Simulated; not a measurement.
The gold ion Au4+, configuration [Xe] 4f14 5d7 (the NIST ground configuration). Method: scalar-relativistic Kohn-Sham, BLYP, spin-polarised, spherical densities, finite nucleus; open shells are filled with parallel spins first (spin-orbit coupling, left out, can overturn this in heavy ions); Fermi nuclear charge, rms radius 5.4371 fm; computed with a radial shooting solver on a logarithmic mesh with Libxc functionals.

Radial electron density D(r) = 4 pi r^2 rho(r):

| r (bohr) | D(r) (e/bohr) | spin D(r) |
|---|---|---|
| 0.002272 | 32.42 | -0.000248 |
| 0.002603 | 38.41 | -0.000292 |
| 0.003006 | 45.56 | -0.000344 |
| 0.003472 | 53.52 | -0.000400 |
| 0.003977 | 61.65 | -0.000455 |
| 0.004593 | 70.71 | -0.000516 |
| 0.005305 | 79.91 | -0.000576 |
| 0.006078 | 88.31 | -0.000629 |
| 0.007019 | 96.37 | -0.000679 |
| 0.008042 | 102.6 | -0.000719 |
| 0.009287 | 107.3 | -0.000752 |
| 0.01073 | 109.5 | -0.000778 |
| 0.01229 | 109.1 | -0.000792 |
| 0.01419 | 106.5 | -0.000787 |
| 0.01639 | 102.5 | -0.000720 |
| 0.01878 | 98.87 | -0.000499 |
| 0.02169 | 97.08 | 0.000138 |
| 0.02504 | 99.23 | 0.00168 |
| 0.02869 | 105.8 | 0.00477 |
| 0.03314 | 117.3 | 0.0112 |
| 0.03796 | 130.2 | 0.0221 |
| 0.04384 | 142.2 | 0.0415 |
| 0.05063 | 148.1 | 0.0719 |
| 0.05801 | 145.7 | 0.112 |
| 0.067 | 135.7 | 0.167 |
| 0.07737 | 123.1 | 0.226 |
| 0.08864 | 115.7 | 0.274 |
| 0.1024 | 117.4 | 0.297 |
| 0.1173 | 126.6 | 0.274 |
| 0.1355 | 136.3 | 0.196 |
| 0.1564 | 135.4 | 0.0836 |
| 0.1792 | 120.9 | -0.00337 |
| 0.207 | 97.56 | -0.00548 |
| 0.239 | 79.29 | 0.128 |
| 0.2739 | 75.30 | 0.347 |
| 0.3163 | 82.49 | 0.558 |
| 0.3653 | 89.32 | 0.597 |
| 0.4185 | 85.72 | 0.423 |
| 0.4833 | 70.50 | 0.127 |
| 0.5537 | 52.07 | -0.0349 |
| 0.6395 | 36.18 | 0.151 |
| 0.7385 | 27.09 | 0.768 |
| 0.8461 | 22.98 | 1.59 |
| 0.9771 | 19.99 | 2.39 |
| 1.128 | 16.35 | 2.79 |
| 1.293 | 12.27 | 2.70 |
| 1.493 | 8.093 | 2.19 |
| 1.724 | 4.753 | 1.50 |
| 1.976 | 2.577 | 0.901 |
| 2.282 | 1.184 | 0.439 |
| 2.614 | 0.4914 | 0.185 |
| 3.019 | 0.1611 | 0.0595 |
| 3.486 | 0.04173 | 0.0148 |
| 3.994 | 0.008924 | 0.00297 |
| 4.613 | 0.001258 | 0.000385 |

D(r) has 4 maxima, at r = 0.0113, 0.0519, 0.144, 0.374 bohr, and minima at 0.0217, 0.0930, 0.265 bohr, inside which lie 1.88, 11.00, 29.95 electrons.

The run behind this needed 0.35 s (wall time) on one thread of Arm Neoverse N1. The host was shared with other jobs.
